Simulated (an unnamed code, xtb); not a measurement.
One start, two levels: Hf(OH)4 (intended: bonds 4 Hf–O, 4 H–O), all coordinates scaled by 1.25.

```xyz
9

Hf     0.2379    -0.0459    -0.1270
O     -0.0094     0.4188    -2.4037
H     -0.9509     1.1159    -2.6862
O      0.6413     1.8617     1.1586
H     -0.3520     2.1841     1.7615
O     -1.9092    -0.7536     0.4707
H     -2.1336    -1.8860     0.1127
O      1.8214    -1.6588     0.4755
H      2.6544    -1.2363     1.2379
```
Charge 0, spin multiplicity 3.

With GFN2-xTB (xtb 6.7.1) the first stationary point (minimum) lies 128.1 kcal/mol below the start; the intended bonds are there, and the four hydroxyl H lie near enough to Hf to fall inside the distance cutoff, though they are not bonded to it; point group C2.

What does PBE0/def2-TZVP with def2 ECPs, unrestricted (unnamed code) give from the same start?

The same bonds in a different shape: the first stationary point (minimum) lies 177.8 kcal/mol below the start; all four OH groups stay on Hf, with their H now outside the Hf–H distance cutoff; two Hf–O bonds are long and their O atoms are drawn close together; point group C2.
Bonds (Å): Hf1–O2 2.148, Hf1–O4 1.925, Hf1–O6 2.148, Hf1–O8 1.925, O2–H3 0.967, O4–H5 0.951, O6–H7 0.967, O8–H9 0.951; angles (°): O2–Hf1–O4 101.9, O2–Hf1–O6 59.8, O2–Hf1–O8 137.3, O4–Hf1–O6 137.3, O4–Hf1–O8 114.3, O6–Hf1–O8 101.9, Hf1–O2–H3 118.6, Hf1–O4–H5 166.8, Hf1–O6–H7 118.6, Hf1–O8–H9 166.8. Spin–orbit coupling is left out, which matters for heavy atoms. The multiplicity was held at 3; other spin states were not compared. Hf(OH)4 is a d0 Hf(IV) compound with a closed-shell singlet ground state, so this triplet is an excited state.
GFN2-xTB: This xTB method has no spin polarisation; the multiplicity only sets the occupations.
PBE0: Another start of this set ends 1.47 kcal/mol lower at this level (same bonds; that end against this one: sorted bond angles differing by up to 10°; H–O–Hf–O torsions 16/70/136° against 67/71/145°; C2).
PBE0: <S²> = 2.01. Bonds are judged by distance (1.2 times the sum of covalent radii, 1.32 for bridging hydrogen, 1.5 where pieces are held stiffly; atoms across a flat four-ring of two O, N, S or halogen bridges, and doubly bridged s-block atoms, are not joined).
